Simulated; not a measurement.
Ra, 88 electrons, occupied as [Rn] 7s1 5f1 (not the ground configuration).

Method: Dirac Kohn-Sham, PBEsol, spin-unpolarised, spherical densities, point nucleus; open shells fill j = l - 1/2 first; computed with a radial shooting solver on a logarithmic mesh with Libxc functionals.

Energy parts (hartree):
part                       energy
total                 -25043.7524
kinetic                30039.8164
electron-nucleus      -64089.0616
Hartree                 9440.7015
exchange-correlation    -435.2086

Orbitals (lengths in bohr, moments of r in powers of bohr; <r^-3> diverges for s and p1/2; r(max) is where P^2 peaks):
| orbital | occ. | eigenvalue (hartree) | <1/r> | r(max) | <r^-3> |
|---|---|---|---|---|---|
| 1s1/2 | 2 | -3821.645 | 113.8 | 0.008771 | - |
| 2s1/2 | 2 | -701.6834 | 28.48 | 0.05187 | - |
| 2p1/2 | 2 | -675.5261 | 28.39 | 0.03743 | - |
| 2p3/2 | 4 | -562.5192 | 21.64 | 0.04586 | 30070 |
| 3s1/2 | 2 | -174.0904 | 10.40 | 0.1462 | - |
| 3p1/2 | 2 | -162.2455 | 10.30 | 0.1357 | - |
| 3p3/2 | 4 | -136.5226 | 8.521 | 0.1525 | 7315 |
| 3d3/2 | 4 | -117.5021 | 8.425 | 0.1177 | 1295 |
| 3d5/2 | 6 | -112.1693 | 8.051 | 0.1223 | 1022 |
| 4s1/2 | 2 | -42.77076 | 4.444 | 0.3264 | - |
| 4p1/2 | 2 | -37.51761 | 4.332 | 0.3229 | - |
| 4p3/2 | 4 | -30.96555 | 3.718 | 0.3563 | 1878 |
| 4d3/2 | 4 | -22.52248 | 3.533 | 0.3450 | 308.2 |
| 4d5/2 | 6 | -21.30599 | 3.402 | 0.3548 | 236.9 |
| 4f5/2 | 6 | -10.25048 | 3.112 | 0.3058 | 56.30 |
| 4f7/2 | 8 | -9.94801 | 3.062 | 0.3101 | 52.97 |
| 5s1/2 | 2 | -8.98195 | 1.930 | 0.6895 | - |
| 5p1/2 | 2 | -7.02919 | 1.814 | 0.7139 | - |
| 5p3/2 | 4 | -5.58850 | 1.590 | 0.7868 | 410.2 |
| 5d3/2 | 4 | -2.76311 | 1.352 | 0.8681 | 52.74 |
| 5d5/2 | 6 | -2.55891 | 1.303 | 0.8934 | 39.90 |
| 5f5/2 | 1 | -0.01373 | 0.1128 | 15.86 | 0.1360 |
| 6s1/2 | 2 | -1.39419 | 0.7853 | 1.520 | - |
| 6p1/2 | 2 | -0.87829 | 0.6813 | 1.688 | - |
| 6p3/2 | 4 | -0.66967 | 0.5919 | 1.897 | 57.21 |
| 7s1/2 | 1 | -0.20155 | 0.2871 | 3.869 | - |

The highest occupied level is 5f5/2 at -0.373 eV. Summed over all electrons, <r^2> = 346.6 bohr^2, which gives a Langevin (diamagnetic) susceptibility term of -275 x 10^-6 cm^3/mol.

Empty levels of this run are not shown, since the potential may be unsettled where no density lies.

Timing: the calculation behind this took 0.5 s of wall time on one thread (processor not recorded).
